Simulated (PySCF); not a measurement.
Compound: C4H5ClFSi (doublet state).
Atom-mapped SMILES: `[F:1][C:2]1=[CH:3][C@H:4]1[SiH:5][CH2:6][Cl:7]` (hydrogens: H8 on C3; H9 on C4; H10 on Si5; H11, H12 on C6)

Structure used (GFN2-xTB), in Å, numbered top down from 1:
```
atom  x, y, z in Å
F1     1.7903    2.1732   -0.7033
C2     1.7797    0.8703   -0.5125
C3     2.3866   -0.2107   -0.1556
C4     0.8965   -0.3359   -0.5199
Si5   -0.4172   -0.5636    0.8232
C6    -2.1414   -0.2136    0.0686
Cl7   -3.3746   -0.3989    1.3502
H8     3.2515   -0.7380    0.1576
H9     0.6732   -0.7728   -1.4944
H10   -0.1899    0.2796    1.9945
H11   -2.4171   -0.8973   -0.7315
H12   -2.2365    0.8072   -0.3029
```

The hyperfine couplings belong to this conformer and change with its torsions.

Computed, not measured: PySCF 2.14.0, UKS B3LYP, pcH-1 on C Cl F H Si, non-relativistic, mean-field spin-orbit, GIAO. One conformer (not necessarily the lowest) at the GFN2-xTB geometry, without solvent, vibrations or thermal averaging. The geometry wasn't refined by DFT: couplings that depend on bond lengths, twists or pyramidal angles can differ widely from those at the functional's own minimum, by a factor of two or more for some ions and for spin on atoms past the first row. Stability of the SCF solution: not tested.

Mulliken spin populations: F1 +0.002, C2 +0.016, C3 +0.036, C4 -0.012, Si5 +0.940, C6 -0.009, Cl7 -0.001, H8 +0.002, H9 -0.001, H10 +0.010, H11 -0.001, H12 +0.018.

Question: Give the computed dipolar 1H tensors of H8, H9, H11, H12.

Answer: 
| atom | position | distance from Si5 (Å) | T1 (MHz) | T2 | T3 |
| --- | --- | --- | --- | --- | --- |
| H8 | 3 bonds from Si5 | 3.73 | -1.88 | -1.02 | 2.91 |
| H9 | 2 bonds from Si5 | 2.57 | -3.60 | -1.45 | 5.05 |
| H11 | 2 bonds from Si5 | 2.56 | -3.93 | -2.55 | 6.47 |
| H12 | 2 bonds from Si5 | 2.54 | -3.79 | 0.08 | 3.71 |

Question: Estimate them with point dipoles: put each population ρk at its nucleus, leave out the nucleus itself and the atom bound to it, and sum T = Σ [ρk/(2S)]·C·(3 n nᵀ − 1)/r³ with C = μ0 gₑ μB g_N μN/(4π h) = 79.06 MHz Å³.

Answer: 
| atom | T1 (MHz) | T2 | T3 | T3, computed | difference in T3 (%) |
| --- | --- | --- | --- | --- | --- |
| H8 | -1.51 | -1.30 | 2.81 | 2.91 | -3 |
| H9 | -4.67 | -3.80 | 8.47 | 5.05 | +68 |
| H11 | -4.75 | -4.06 | 8.81 | 6.47 | +36 |
| H12 | -4.58 | -4.55 | 9.12 | 3.71 | +146 |

In T3 the estimate is closest for H8 (-3 %, 3.73 Å from Si5) and worst for H12 (+146 %, 2.54 Å).

Question: If all the spin sat on Si5, T∥ = 2C/r³. What distance does the computed T3 of H9 then imply?

Answer: r = (2 × 79.06/5.05)^(1/3) = 3.15 Å, against 2.57 Å in the structure.

The PySCF run behind this (12 atoms in its input) took 64 s of wall time on one thread of Arm Neoverse V1, with a peak memory of 0.91 GiB. The host was shared, so the time is rough.
